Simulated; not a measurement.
Values are calculated unless marked as measured or tabulated.
All-electron atom: Ar+ in [Ne] 3p5 4f2 (not the ground configuration).

Code: a radial shooting solver on a logarithmic mesh with Libxc functionals. Model: scalar-relativistic Kohn-Sham, LDA (Slater exchange, Perdew-Wang correlation), spin-polarised, spherical densities, point nucleus; open shells are filled with parallel spins first.

Energy parts (eV):
part                      energy
total                 -14257.091
kinetic                14323.390
electron-nucleus      -33508.059
Hartree                 5691.200
exchange-correlation    -763.622

Orbitals (lengths in bohr, moments of r in powers of bohr):
orbital  occ.  eigenvalue (eV)      <r>
1s up       1        -3152.378  0.08594
1s down     1        -3152.091  0.08593
2s up       1        -336.4215   0.4148
2s down     1        -336.1106   0.4146
2p up       3        -270.4973   0.3763
2p down     3        -270.1146   0.3761
3s up       0         -57.4807    1.285
3s down     0         -56.0864    1.288
3p up       3         -41.9138    1.386
3p down     2         -40.5779    1.393
3d up       0         -19.7890    1.666
3d down     0         -18.6118    1.682
4f up       2          -3.3429    6.389
4f down     0          -2.5271    7.152

The highest occupied level is 4f up at -3.343 eV. The configuration is held as typed, so some empty levels lie below it. Spin moment in Bohr magnetons: 3.

Time and hardware: the calculation behind this took 0.15 s of wall time on one thread (processor not recorded).
